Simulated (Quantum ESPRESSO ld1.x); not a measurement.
All-electron atom: Te II in [Kr] 4d10 5s2 5p3 (the NIST ground configuration). All-electron calculation, scalar-relativistic Kohn-Sham, LDA (Slater exchange, VWN5 correlation), spin-polarised, spherical densities, point nucleus; open shells are filled with parallel spins first. Program: ld1.x of Quantum ESPRESSO 7.5.

Unscreened Slater integrals over Kohn-Sham orbitals (hartree). They are taken over the spin-up orbitals.

integral      value
F0(5p,5p)   0.36721
F2(5p,5p)   0.19721
F0(5p,5s)   0.39930
G1(5p,5s)   0.26161
F0(5p,4d)   0.46195
F2(5p,4d)   0.12378
G1(5p,4d)  0.040093
G3(5p,4d)  0.036309
F0(5p,4p)   0.46953
F2(5p,4p)   0.10325
G0(5p,4p)  0.019686
G2(5p,4p)  0.025054
F0(5s,5s)   0.44435
F0(5s,4d)   0.54455
G2(5s,4d)  0.069421
F0(5s,4p)   0.55649
G1(5s,4p)  0.037501
F0(4d,4d)   0.92777
F2(4d,4d)   0.46676
F4(4d,4d)   0.30845
F0(4d,4p)    1.0010
F2(4d,4p)   0.50516
G1(4d,4p)   0.64254
G3(4d,4p)   0.39664
F0(4p,4p)    1.0942
F2(4p,4p)   0.57310

Derived for the open shells (J is the average intra-shell exchange parameter used in DFT+U). 5p: J = F2/5 = 0.03944 hartree.

Time and hardware: the run behind this took 2 s on one thread (processor not recorded).
